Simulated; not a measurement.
The same path of CH$_{4}$BClS (8 atoms, charge 0, multiplicity 1) was run twice with different band settings. The coordinate that changes most is the dihedral H5–S1–C2–H6.

The calculation used an electronic-structure code, RKS BLYP-D4/def2-SVP.

Relaxed end points:

```xyz
8
Properties=species:S:1:pos:R:3
S 0.141 1.105 -1.483
C -0.387 0.077 -0.031
B 0.837 -0.663 0.615
Cl 0.593 -2.182 1.486
H -1.071 1.689 -1.716
H -1.213 -0.613 -0.296
H -0.770 0.749 0.775
H 1.962 -0.220 0.593
```

```xyz
8
Properties=species:S:1:pos:R:3
S -0.348 0.358 -1.595
C -0.728 0.085 0.235
B 0.711 -0.460 0.508
Cl 1.033 -2.209 0.564
H 0.373 1.504 -1.429
H -1.549 -0.655 0.260
H -1.045 1.035 0.700
H 1.645 0.285 0.701
```

Common settings: movable images 7; climbing image yes; optimiser quadratic models (default); start path through a guess of the saddle point; force threshold 0.03 eV/Å; iteration limit 60; end points relaxed.

| run | spring |
| --- | --- |
| 1 | 5.0 eV/Å² |
| 2 | 2.0 to 10.0 eV/Å², energy-weighted |

Task: What does each run give, and how far can it be trusted?

Result: Run 1: converged after 9 iterations, highest image 0.016 eV above the first end. A vibrational analysis at the climbing image gives one clearly imaginary mode, 111i cm⁻¹: a first-order saddle point.
Run 2: converged after 13 iterations, highest image 0.016 eV above the first end. Another band between the same ends (7 images) ends at a top of the same energy, where a vibrational analysis finds 1 clearly imaginary mode.

Wall-clock times: BLYP-D4/def2-SVP relaxation (2 runs, 8 atoms), 25 to 31 s each; BLYP-D4/def2-SVP vibrational analysis, 54 s; BLYP-D4/def2-SVP path search (2 runs, 8 atoms), 2.2 to 3 min each. They ran on one thread (processor not recorded). Launch command: `dft run input.yaml --threads 1 --pin off --max-ram 2048MiB --backend cpu --events-out ev --progress --plain --runs-dir out`. The times give a sense of scale, and aren't a controlled comparison. The program was a development build.
